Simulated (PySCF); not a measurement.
Input for PySCF:
```python
from pyscf import gto, scf, dft

mol = gto.Mole()
mol.atom = '''
    F     0.01888970    1.09187156   -0.24723650
    O    -0.02243225   -0.00276003    0.56897714
    F     0.00105008   -1.08941820   -0.25852096
'''
mol.basis = '3-21g'
mol.verbose = 4
mol.build()

mf = dft.RKS(mol)
mf.xc = 'b3lyp'
mf.kernel()
```

Question: What does this run give for the total energy, dipole moment, nuclear repulsion energy, HOMO-LUMO gap, HOMO energy?

Answer: 
| Item | Value |
|---|---|
| total energy | -273.1642 Eh |
| dipole moment | 0.08 D |
| nuclear repulsion energy | 75.4314 Eh |
| HOMO-LUMO gap | 6.91 eV |
| HOMO energy | -8.20 eV |
